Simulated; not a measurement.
A geometry optimisation was started from the structure below. Hexafluoroethane (intended: SMILES FC(F)(F)C(F)(F)F), torsions set: F1-C2-C5-F6 = 120 deg.

```xyz
8

F      1.4007    -0.3028    -1.0208
C      0.7676    -0.0665     0.1219
F      1.2518     1.0521     0.6468
F      1.0212    -1.0673     0.9569
C     -0.7673     0.0673    -0.1212
F     -1.4285    -0.8549     0.5692
F     -1.1981     1.2638     0.2572
F     -1.0473    -0.0918    -1.4101
```
Charge 0, spin multiplicity 1.

The numbers are results of PBE0-D3(BJ)/def2-TZVP, restricted, not measurements.

After 4 energy evaluations the energy has fallen by 0.16 kcal/mol and the intended bonds are there. The end point (D3h): first-order saddle, 64i cm⁻¹. The set torsions now read 120°. The lowest imaginary mode moves all six fluorines equally, twisting the two CF₃ groups against each other. The symmetry of the start probably held the run here.
Pushed off the saddle, the structure relaxes by a further 3.48 kcal/mol and now the bonds are those of the previous point (now against before: another conformation, F–C–C–F torsions 60° against 0/120°). The end point (D3d): minimum. The set torsions now read 60°.

Final geometry:
Bonds (Å): F1–C2 1.325, C2–F3 1.325, C2–F4 1.325, C2–C5 1.549, C5–F6 1.325, C5–F7 1.325, C5–F8 1.325; angles (°): F1–C2–F3 109.1, F1–C2–F4 109.1, F1–C2–C5 109.8, F3–C2–F4 109.1, F3–C2–C5 109.8, F4–C2–C5 109.8, C2–C5–F6 109.8, C2–C5–F7 109.8, C2–C5–F8 109.8, F6–C5–F7 109.1, F6–C5–F8 109.1, F7–C5–F8 109.1.

Bonds are judged by distance (1.2 times the sum of covalent radii, 1.32 for bridging hydrogen, 1.5 where pieces are held stiffly; atoms across a flat four-ring of two O, N, S or halogen bridges, and doubly bridged s-block atoms, are not joined).
